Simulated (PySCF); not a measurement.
C5H5N3O.
Structure used (GFN2-xTB), in Å, numbered top down from 1:
```
atom  x, y, z in Å
C1    -2.3370   -0.2282    0.0883
C2    -1.2065    0.7046    0.4999
C3     0.1225    0.0720    0.3534
N4     0.3256   -1.1605   -0.0314
O5     1.6634   -1.3335   -0.0339
C6     2.1961   -0.1648    0.3599
C7     3.5951   -0.0041    0.4653
N8     4.7272    0.1326    0.5522
N9     1.2881    0.7327    0.6104
H10   -3.2953    0.2688    0.2138
H11   -2.3249   -1.1294    0.6947
H12   -2.2255   -0.5214   -0.9518
H13   -1.2117    1.6151   -0.1052
H14   -1.3177    1.0158    1.5424
```

Structure optimised with GFN2-xTB, isolated species.

Masses are those of the commonest isotopes; rigid-rotor values at the optimised geometry. The values belong to one conformer with, in the numbering `[CH3:1][CH2:2][c:3]1[n:4][o:5][c:6]([C:7]#[N:8])[n:9]1`, C1–C2–C3–N4 -3°.

What are A, B and C (MHz)?

Ia = 73.56, Ib = 562.30, Ic = 629.55 u·Å²; 505379 MHz·u·Å²/I gives A = 6870, B = 898.8, C = 802.8 MHz.

Classify the top.

A near-prolate asymmetric top; Ray's κ = -0.968.

Is it planar, by Δ = Ic − Ia − Ib?

Not planar: Δ = Ic − Ia − Ib = -6.31 u·Å². For a rigid frame Δ = −2 Σ m c², so Σ m c² = 3.15 u·Å² lies off the ab plane: 3.12 from hydrogen and 0.03 from heavier atoms. The atom farthest from that plane is 0.94 Å away.

Not checked by GFN2-xTB frequencies. No vibrational averaging or centrifugal distortion is included, and the geometry carries the error of its method.

These are computed values.

The B3LYP/pcJ-1 indirect spin-spin coupling run behind this (14 atoms in its input) took 76 s of wall time on one thread (processor not recorded).
